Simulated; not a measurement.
Mt I, configuration [Rn] 5f14 6d7 7s2 (a chosen configuration; the ground configuration is not known).

Calculated with a radial shooting solver on a logarithmic mesh with Libxc functionals: Dirac Kohn-Sham, LDA (Slater exchange, Perdew-Zunger correlation), spin-unpolarised, spherical densities, finite nucleus; open shells are shared between the two j in proportion to 2j + 1; Fermi nuclear charge, rms radius 6.02 fm (estimated from 0.836 A^(1/3) + 0.57 fm).

Energy parts (hartree):
| part | energy |
|---|---|
| total | -43929.2265 |
| kinetic | 60833.9800 |
| electron-nucleus | -119950.2546 |
| Hartree | 15830.8418 |
| exchange-correlation | -643.7938 |

Orbitals (lengths in bohr, moments of r in powers of bohr; r(max) is where P^2 peaks; r(90%) holds 90 % of the orbital's charge):
\begin{tabular}{lrrrrr}
orbital & occ. & eigenvalue (hartree) & <r> & r(max) & r(90%) \\ \hline
1s1/2 & 2 & -6528.747 & 0.01035 & 0.005683 & 0.0196 \\
2s1/2 & 2 & -1308.753 & 0.04248 & 0.03654 & 0.0684 \\
2p1/2 & 2 & -1274.077 & 0.03321 & 0.02425 & 0.0579 \\
2p3/2 & 4 & -932.8290 & 0.04606 & 0.03573 & 0.0751 \\
3s1/2 & 2 & -347.6711 & 0.1121 & 0.1048 & 0.167 \\
3p1/2 & 2 & -330.7147 & 0.1039 & 0.09548 & 0.159 \\
3p3/2 & 4 & -248.7486 & 0.1268 & 0.1178 & 0.190 \\
3d3/2 & 4 & -221.9243 & 0.1082 & 0.08922 & 0.169 \\
3d5/2 & 6 & -207.4196 & 0.1145 & 0.09477 & 0.177 \\
4s1/2 & 2 & -97.47400 & 0.2408 & 0.2320 & 0.346 \\
4p1/2 & 2 & -89.24097 & 0.2364 & 0.2262 & 0.344 \\
4p3/2 & 4 & -66.14744 & 0.2788 & 0.2674 & 0.402 \\
4d3/2 & 4 & -53.22653 & 0.2705 & 0.2534 & 0.399 \\
4d5/2 & 6 & -49.38676 & 0.2819 & 0.2642 & 0.415 \\
4f5/2 & 6 & -32.38311 & 0.2616 & 0.2167 & 0.399 \\
4f7/2 & 8 & -31.26646 & 0.2669 & 0.2213 & 0.406 \\
5s1/2 & 2 & -24.40600 & 0.4791 & 0.4638 & 0.675 \\
5p1/2 & 2 & -20.78111 & 0.4880 & 0.4688 & 0.693 \\
5p3/2 & 4 & -14.29425 & 0.5731 & 0.5476 & 0.812 \\
5d3/2 & 4 & -8.99474 & 0.6108 & 0.5689 & 0.882 \\
5d5/2 & 6 & -8.06292 & 0.6373 & 0.5918 & 0.920 \\
5f5/2 & 6 & -1.91629 & 0.7681 & 0.6495 & 1.17 \\
5f7/2 & 8 & -1.73524 & 0.7878 & 0.6630 & 1.20 \\
6s1/2 & 2 & -4.09512 & 1.002 & 0.9346 & 1.41 \\
6p1/2 & 2 & -2.85309 & 1.080 & 0.9875 & 1.54 \\
6p3/2 & 4 & -1.61746 & 1.328 & 1.189 & 1.91 \\
6d3/2 & 2.8 & -0.27848 & 1.885 & 1.484 & 2.90 \\
6d5/2 & 4.2 & -0.19649 & 2.069 & 1.585 & 3.23 \\
7s1/2 & 2 & -0.30730 & 2.692 & 2.278 & 3.96 \\
7p1/2 & 0 & -0.09998 & 3.576 & 2.826 & 5.47 \\
7p3/2 & 0 & -0.03243 & 5.083 & 3.885 & 7.95 \\
\end{tabular}

The highest occupied level is 6d5/2 at -5.347 eV. Summed over all electrons, <r^2> = 82.26 bohr^2, which gives a Langevin (diamagnetic) susceptibility term of -65.1 x 10^-6 cm^3/mol.

The calculation behind this took 0.31 s of wall time on one thread (processor not recorded).
